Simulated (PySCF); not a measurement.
PBE0-D3(BJ)/def2-SVP geometry optimisation, IEF-PCM water with PySCF 2.14 and geomeTRIC: [Fe(NCO)4]2-, charge -2, multiplicity 5. Start (model start, shaken):

```
13

Fe    0.0000    0.0045   -0.0041
N     1.1587    1.1652    1.1571
C     1.8600    1.8792    1.8517
O     2.5426    2.5592    2.5572
N    -1.1704   -1.1860    1.1716
C    -1.8486   -1.8792    1.8522
O    -2.5804   -2.5712    2.5243
N    -1.1756    1.1530   -1.1680
C    -1.8567    1.8563   -1.8968
O    -2.5600    2.5512   -2.5502
N     1.1491   -1.1792   -1.1867
C     1.8469   -1.8432   -1.8712
O     2.5514   -2.5386   -2.5606
```

```csv
step,E − E(start) / kcal mol⁻¹,largest force / Eh bohr⁻¹
0,0.00,0.04853
1,-2.88,0.00670
2,-3.03,0.00135
3,-3.11,0.00170
4,-3.18,0.00198
5,-3.23,0.00098
6,-3.25,0.00031
7,-3.25,0.00048
8,-3.24,0.00065
9,-3.25,0.00040
10,-3.25,0.00037
```

The optimisation met its thresholds. End point:

```
13

Fe   -0.0087   -0.0051   -0.0101
N     1.1932    1.0771    1.1784
C     1.8991    1.7300    1.8781
O     2.6086    2.3904    2.5821
N    -1.1985   -1.0913    1.1890
C    -1.9019   -1.7393    1.8956
O    -2.6095   -2.3956    2.6056
N    -1.2106    1.0847   -1.1913
C    -1.9093    1.7374   -1.8984
O    -2.6131    2.3983   -2.6074
N     1.1759   -1.0940   -1.2100
C     1.8884   -1.7353   -1.9138
O     2.6034   -2.3861   -2.6214
```

Metal–donor distances, start → end: N2 2.010 → 2.007 Å, N5 2.042 → 2.008 Å, N8 2.014 → 2.007 Å, N11 2.030 → 2.007 Å.

No frequencies were computed, so the end point may be a saddle point.

The job took 15 min on one thread of Arm Neoverse V1 (shared host), with 199 basis functions and a peak of 1.4 GiB, launched as `OMP_NUM_THREADS=1 python lf_run.py task.json out`.
